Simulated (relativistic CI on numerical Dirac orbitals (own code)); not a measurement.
# Inner-shell lines of Pm44+

Computed by Dirac-Coulomb-Breit CI, orbitals from a KLI potential per configuration, model QED, unscaled Slater integrals (own radial code, finite nucleus).

CI space (outside the closed core 2s2 2p6): 1s²3s²3p⁵, 1s3s²3p⁶, 1s3s²3p⁵4p, 1s3s3p⁶4p, 1s²3s3p⁶. Levels of other configurations are missing.

The table holds the strongest lines. The upper levels have an inner-shell vacancy. Auger decay, open to those above the ionisation limit, is not computed, and radiative decays to configurations outside the model are missing too. Absolute energies can be off by a few tenths of a per cent, so close lines can change order. LS names give the leading component, which can be well under half, for lower levels too. Brackets number the levels in order of energy.

| λ (Å) | Upper | Lower | A (s⁻¹) | gA (s⁻¹) |
| --- | --- | --- | --- | --- |
| 0.280587 | 1s3s²3p⁶ ²S1/2 [4] | 1s²3s²3p⁵ ²P°1/2 [2] | 1.65e+15 | 3.31e+15 |
| 0.279706 | 1s3s²3p⁶ ²S1/2 [4] | 1s²3s²3p⁵ ²P°3/2 [1] | 3.27e+15 | 6.53e+15 |
| 0.269641 | 1s3s3p⁶4p ⁴P°3/2 [24] | 1s²3s3p⁶ ²S1/2 [3] | 3.54e+14 | 1.42e+15 |
| 0.269612 | 1s3s²3p⁵4p ⁴P3/2 [5] | 1s²3s²3p⁵ ²P°3/2 [1] | 1.41e+14 | 5.64e+14 |
| 0.269607 | 1s3s²3p⁵4p ²D5/2 [6] | 1s²3s²3p⁵ ²P°3/2 [1] | 3.63e+14 | 2.18e+15 |
| 0.269564 | 1s3s²3p⁵4p ²P1/2 [7] | 1s²3s²3p⁵ ²P°3/2 [1] | 4.28e+14 | 8.56e+14 |
| 0.269555 | 1s3s²3p⁵4p ²D3/2 [8] | 1s²3s²3p⁵ ²P°3/2 [1] | 1.75e+14 | 7.00e+14 |
| 0.269544 | 1s3s²3p⁵4p ²D3/2 [16] | 1s²3s²3p⁵ ²P°1/2 [2] | 3.61e+14 | 1.44e+15 |
| 0.269511 | 1s3s3p⁶4p ²P°1/2 [25] | 1s²3s3p⁶ ²S1/2 [3] | 2.81e+14 | 5.61e+14 |
| 0.269456 | 1s3s²3p⁵4p ²S1/2 [18] | 1s²3s²3p⁵ ²P°1/2 [2] | 2.84e+14 | 5.68e+14 |
| 0.269307 | 1s3s3p⁶4p ²P°3/2 [27] | 1s²3s3p⁶ ²S1/2 [3] | 5.31e+14 | 2.12e+15 |
| 0.269295 | 1s3s3p⁶4p ²P°1/2 [28] | 1s²3s3p⁶ ²S1/2 [3] | 8.05e+14 | 1.61e+15 |
| 0.269285 | 1s3s²3p⁵4p ²P3/2 [10] | 1s²3s²3p⁵ ²P°3/2 [1] | 3.98e+14 | 1.59e+15 |
| 0.269268 | 1s3s²3p⁵4p ⁴P5/2 [11] | 1s²3s²3p⁵ ²P°3/2 [1] | 3.46e+14 | 2.07e+15 |
| 0.269259 | 1s3s²3p⁵4p ²P1/2 [12] | 1s²3s²3p⁵ ²P°3/2 [1] | 5.64e+14 | 1.13e+15 |
| 0.269236 | 1s3s²3p⁵4p ²D5/2 [13] | 1s²3s²3p⁵ ²P°3/2 [1] | 4.60e+14 | 2.76e+15 |
| 0.269218 | 1s3s²3p⁵4p ²P3/2 [14] | 1s²3s²3p⁵ ²P°3/2 [1] | 4.57e+14 | 1.83e+15 |
| 0.269206 | 1s3s²3p⁵4p ²P1/2 [21] | 1s²3s²3p⁵ ²P°1/2 [2] | 8.20e+14 | 1.64e+15 |
| 0.269191 | 1s3s²3p⁵4p ²D3/2 [22] | 1s²3s²3p⁵ ²P°1/2 [2] | 7.12e+14 | 2.85e+15 |
| 0.269187 | 1s3s3p⁶4p ²P°3/2 [29] | 1s²3s3p⁶ ²S1/2 [3] | 2.97e+14 | 1.19e+15 |

The calculation behind this needed 0.2 s of wall time on one thread (processor not recorded).
